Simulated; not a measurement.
Values are calculated unless marked as measured or tabulated.
Species: Pr IV. Configuration: [Xe] 4f1 6s1 (not the ground configuration). Code: a radial shooting solver on a logarithmic mesh with Libxc functionals. Model: Dirac Kohn-Sham, exchange-only B88, spin-unpolarised, spherical densities, point nucleus; open shells fill j = l - 1/2 first.

Spin-orbit splittings of the eigenvalues, e(l+1/2) - e(l-1/2), with zeta = 2 splitting/(2l+1) and mean radii in bohr:

shell  occ.  splitting (eV)  zeta (eV)  <r> j=l-1/2  <r> j=l+1/2
2p        6           482.3      321.6      0.08605      0.09236
3p        6           95.50      63.67       0.2618       0.2741
3d       10           20.57      8.228       0.2453       0.2492
4p        6           20.90      13.93       0.6365       0.6637
4d       10           3.720      1.488       0.7116       0.7211
4f        1          0.4475     0.1279       0.9362       0.9434
5p        6           3.436      2.291        1.579        1.649
5d        0          0.3978     0.1591        2.166        2.195
6p        0          0.6598     0.4399        3.677        3.801

Run time: the calculation behind this took 0.25 s (wall time) on one thread (processor not recorded).
